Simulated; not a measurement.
Initial-state core-level shifts of neutral neptunium when its valence configuration changes from [Rn] 5f4 6d1 7s2. Method: Dirac Kohn-Sham, PBEsol, spin-unpolarised, spherical densities, finite nucleus; open shells fill j = l - 1/2 first; Fermi nuclear charge, rms radius 5.7436 fm; computed with a radial shooting solver on a logarithmic mesh with Libxc functionals. Shifts are changes of the shell-averaged eigenvalues in eV (positive: less bound); the change of the density at the nucleus, which sets a Mossbauer isomer shift, is in e/bohr^3, on a base of 6.745e+06.

\begin{tabular}{lrrrrr}
valence & 3p & 4d & 5s & 5p & density at nucleus \\ \hline
5f3 6d1 7s2 7p1 & -7.338 & -7.257 & -7.148 & -7.032 & +210.2 \\
5f4.5 6d1 7s1.5 & +2.641 & +2.618 & +2.593 & +2.552 & -147.6 \\
5f4 6d2 7s1 & +0.928 & +0.929 & +0.934 & +0.941 & -174.4 \\
5f3 6d2 7s2 & -4.931 & -4.855 & -4.752 & -4.634 & +141.3 \\
5f4.5 6d1 7s0.5 7p1 & +1.646 & +1.619 & +1.593 & +1.550 & -282.4 \\
5f4 7s2 7p1 & -2.205 & -2.206 & -2.207 & -2.214 & +60.0 \\
5f3 7s2 7p2 & -9.844 & -9.754 & -9.629 & -9.514 & +291.5 \\
5f4 6d1.5 7s1.5 & +0.493 & +0.493 & +0.496 & +0.499 & -90.3 \\
5f4 6d3 & +1.621 & +1.623 & +1.635 & +1.648 & -327.3 \\
\end{tabular}

Time and hardware: 10 timed runs behind this took 0.25 to 0.3 s of wall time each (median 0.28 s), on one thread (processor not recorded).
